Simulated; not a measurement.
Start from `[CH3][Al]([OH])[Br]` and change one atom or group to get `[CH3][Al]([CH3])[OH]`.

PBE0-D4/def2-TZVP geometries, multiplicity 1. Each molecule was computed in one conformer, which needn't be the lowest.

Scalar relativity is left out up to krypton. Spin–orbit coupling is left out; it splits and shifts lone-pair levels of the heavy atoms by tenths of an eV.

```json
{"property": "LUMO energy (ωB97M-V/def2-TZVPP) / eV", "`[CH3][Al]([OH])[Br]`": "1.18"}
{"property": "HOMO energy (PBE0/def2-TZVPP) / eV", "`[CH3][Al]([OH])[Br]`": "-8.33"}
{"property": "zero-point energy (PBE0-D4/def2-TZVP) / kJ/mol", "`[CH3][Al]([OH])[Br]`": "133.3"}
{"property": "LUMO energy (PBE/def2-TZVPP) / eV", "`[CH3][Al]([OH])[Br]`": "-1.17"}
{"property": "HOMO–LUMO gap (PBE/def2-TZVPP) / eV", "`[CH3][Al]([OH])[Br]`": "5.85"}
{"property": "LUMO energy (PBE0/def2-TZVPP) / eV", "`[CH3][Al]([OH])[Br]`": "-0.36"}
```

Problem. What does the change do to each property? (Estimate.)

Solution. The calculation gave: 
```tsv
property	`[CH3][Al]([CH3])[OH]`	shift
LUMO energy (ωB97M-V/def2-TZVPP) / eV	1.52	0.34
HOMO energy (PBE0/def2-TZVPP) / eV	-7.63	0.70
zero-point energy (PBE0-D4/def2-TZVP) / kJ/mol	222.0	88.7
LUMO energy (PBE/def2-TZVPP) / eV	-0.69	0.48
HOMO–LUMO gap (PBE/def2-TZVPP) / eV	5.64	-0.21
LUMO energy (PBE0/def2-TZVPP) / eV	0.09	0.45
```

With PBE0 the HOMO rises by 0.70 eV and the LUMO rises by 0.45 eV, so the gap narrows by about 0.25 eV. PBE moves the HOMO by 0.70 eV and ωB97M-V by 0.69 eV. The zero-point energy changes by 88.7 kJ/mol with +9 modes.

Positive LUMOs are unbound, so they and the gaps depend on the basis.

Wall times of runs on species here (8 to 11 atoms): PBE0-D4/def2-TZVPP single point (2 runs), 2.1 to 6.5 s each; B97M-V/def2-TZVPP single point (2 runs), 7 to 21 s each; wB97M-V/def2-TZVPP single point (2 runs), 8.5 to 25 s each; PBE0-D4/def2-TZVP relaxation (2 runs), 42 s to 1.9 min each; PBE0-D4/def2-TZVP vibrational analysis (2 runs), 80 s to 4.7 min each. They ran on 2 to 4 threads of Arm Neoverse V2 (where recorded). Some hosts were shared, so the times are rough. The program was a development build.
